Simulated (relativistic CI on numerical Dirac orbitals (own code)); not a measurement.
Computed by Dirac-Coulomb-Breit CI, KLI orbitals optimised for each configuration, a model potential for QED, unscaled Slater integrals (own radial code, finite nucleus).

The strongest absorption lines from the ground level of an ion, among the configurations computed and to levels below about 1860 eV (vacuum wavelength in Å, gf): 8.6364 (0.14), 10.615 (0.67), 24.452 (2), 41.310 (1.5), 58.022 (0.027).

Task: Which ion is it?
A. Th LIII
B. Fm LXV
C. Th LVII
D. Th LV

Result: D. Th LV has 36 electrons and the ground level 4s2 4p6 1S_0; the strongest line goes to 4s2 4p5 4d 1P°_1. The pattern of lines fixes the number of electrons, and along that sequence the line energies rise steadily with the charge (about as its square where n changes within one kind of shell, about linearly where n is kept but much faster in heavy ions where fine structure, which grows about as Z⁴, sets the gap, and irregularly where shells cross), which fixes Z. Configurations outside the model, such as inner-shell arrays, can give stronger lines. At this charge energies of transitions that change n are usually good to better than 1 %, and those within a shell (Δn = 0) to a few per cent.

LS names give the leading component of a level, which can be under half, so a name can repeat, a term be missing and a line seem to break the LS rules.

Run time: the calculation behind this took 1.6 s of wall time on one thread of Intel Xeon Platinum 8488C (Sapphire Rapids). The host was shared with other jobs.
